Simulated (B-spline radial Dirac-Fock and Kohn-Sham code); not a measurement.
Compton profile of Rf⁶⁸⁺

System: rutherfordium as Rf⁶⁸⁺, configuration [Ar] 3d10 4s2 4p6 (predicted ground configuration).

Input of the calculation (task.json; shells as n, l, electrons):

```json
{"items": [{
  "Z": 104,
  "q": 68,
  "cfg": [[1, 0, 2], [2, 0, 2], [2, 1, 6], [3, 0, 2], [3, 1, 6], [3, 2, 10], [4, 0, 2], [4, 1, 6]],
  "A": 267,
  "rrms": 5.9532,
  "do": ["scatter"],
  "s": [0.0, 0.05, 0.1, 0.15, 0.2, 0.25, 0.3, 0.35, 0.4, 0.45, 0.5, 0.6, 0.7, 0.8, 0.9, 1.0, 1.1, 1.2, 1.4, 1.6, 1.8, 2.0, 2.5, 3.0, 3.5, 4.0, 5.0, 6.0],
  "pz": [0, 0.1, 0.14, 0.21, 0.3, 0.43, 0.62, 0.9, 1.3, 1.9, 2.7, 3.9, 5.6, 8.1, 12.0, 17.0, 24.0, 35.0, 50.0, 73.0, 100.0],
  "hv_scatter": [1000, 2000, 8047.8, 10000, 20000, 50000, 100000, 1000000]
}]}
```

Command: `python xray_run.py task.json out`

Method: the impulse approximation on Dirac-Fock densities. Computed with a radial finite-basis atomic code. pz is in atomic units of momentum; subshell profiles are per electron, for a selection of subshells; open shells are spread over both j values by their weights.

```tsv
pz	J total	J 3s1/2	J 4s1/2	J 4p3/2
0	1.098	0.0472	0.0806	0.0560
0.62	1.096	0.0470	0.0795	0.0560
0.9	1.092	0.0467	0.0782	0.0560
1.3	1.086	0.0463	0.0756	0.0559
1.9	1.071	0.0453	0.0702	0.0556
2.7	1.044	0.0435	0.0610	0.0546
3.9	0.9837	0.0399	0.0455	0.0509
5.6	0.8709	0.0335	0.0262	0.0407
8.1	0.6956	0.0233	0.0126	0.0215
12	0.5137	0.0109	0.0108	0.00691
17	0.3724	0.00449	0.00558	0.00581
24	0.2147	0.00372	0.00133	0.00211
35	0.09760	0.00223	0.000997	0.000473
50	0.04164	0.000433	0.000213	0.000368
73	0.01538	0.000113	3.74e-05	0.000106
100	0.006688	0.000101	3.37e-05	2.25e-05
```

J(0) = 1.098. The 4p3/2 subshell gives the largest part, 20 %.

Mean momentum ⟨p⟩ by subshell (a.u.): 1s1/2 145, 2s1/2 51.2, 2p1/2 65.6, 2p3/2 47.9, 3s1/2 25.2, 3p1/2 29.8, 3p3/2 24.6, 3d3/2 29.3, 3d5/2 28.0, 4s1/2 15.3, 4p1/2 17.1, 4p3/2 15.2.
